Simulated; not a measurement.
The gradient vanishes at this geometry of H5Mo (charge +1), reached from a start meant as [MoH5]+.

```xyz
6

Mo    -0.1489    -0.1489     0.4042
H      0.2399     0.2399     1.9749
H      1.1956    -0.3368    -0.6914
H     -0.3368     1.1956    -0.6914
H     -1.1947     0.9124    -0.4980
H      0.9124    -1.1947    -0.4980
```
Charge +1, spin multiplicity 1.

Question: A frequency calculation with PBE0-D3(BJ)/def2-TZVP with def2 ECPs, restricted as run follows. What does it show?

Answer: Minimum. Vibrational wavenumbers (cm⁻¹): 548, 570, 666, 920, 927, 1028, 1050, 1887, 1892, 2020, 2396, 2406. The finite-difference Hessian keeps the D3 coordination weights fixed.
